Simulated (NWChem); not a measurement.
```tsv
	SMILES	formula	geometry optimised at
A	C[O][SnH]([Cl])[Cl]	CH4Cl2OSn	PBE-D3(BJ)/def2-SVP
B	[NH2][Cr](=[O])(=[S])[Cl]	CrNH2SOCl	PBE0/def2-SVP
C	O[SiH](N)OC	CH7NO2Si	PBE0/def2-SVP
D	[CH3][SnH]([Cl])[Cl]	CH4Cl2Sn	PBE0/def2-SVP
```

Task: Rank by dipole moment, lowest first, as NWChem gives it at LC-BLYP (range parameter 0.33 per bohr)/def2-SVP; def2 core potentials past Kr. Flexible species stand in one conformer each, which need not be the lowest.

Result: C (0.78 D), A (1.14 D), D (3.41 D), B (3.84 D)
